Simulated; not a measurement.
Relaxation of CH4ClNOSi (9 atoms, charge 0, multiplicity 1), to a largest force component of 0.02 eV/Å in at most 50 steps.

All numbers below come from an electronic-structure code, RKS BLYP/cc-pVDZ.

```xyz
9
Properties=species:S:1:pos:R:3
N 0.936 0.947 -0.992
Si 0.466 -0.356 -0.088
Cl 0.598 -2.104 -1.096
C -0.569 -0.204 1.339
O -1.170 -0.150 0.012
H 0.026 1.535 -1.138
H 1.164 0.670 -1.931
H -2.079 0.229 -0.090
H -0.815 -1.096 1.960
```

Question: Where does it end, and by what steps?

Answer: The run converged. After 17 steps the energy has fallen by 2.393 eV; H6 moved furthest, 0.86 Å. Parted: C4–O5 (1.46 → 1.94 Å).

```csv
step,energy less start (eV),largest force component (eV/Å),accepted
0,0.0000,7.497,yes
1,-1.2128,4.309,yes
2,-1.8424,1.083,yes
3,-2.1512,1.452,yes
4,-2.2317,2.151,yes
5,-2.2694,1.646,yes
6,-2.3448,0.679,yes
7,-2.3472,0.327,yes
8,-2.3471,0.727,no
9,-2.3788,0.156,yes
10,-2.3753,0.313,no
11,-2.3862,0.060,yes
12,-2.3880,0.137,yes
13,-2.3890,0.170,yes
14,-2.3904,0.217,yes
15,-2.3914,0.154,yes
16,-2.3930,0.059,yes
17,-2.3932,0.019,yes
```

```xyz
9
Properties=species:S:1:pos:R:3
N 0.614 0.895 -1.210
Si 0.147 -0.412 -0.182
Cl 0.809 -2.177 -1.159
C -0.533 -0.011 1.455
O -1.650 -0.654 0.001
H 0.759 1.823 -0.802
H 1.169 0.742 -2.054
H -2.141 0.176 -0.185
H -0.617 -0.910 2.113
```

Whether the end is a true minimum wasn't checked by a vibrational analysis.

The run took 75 s on 2 threads of Arm Neoverse N1, with other jobs on the host, peak memory 0.18 GiB.
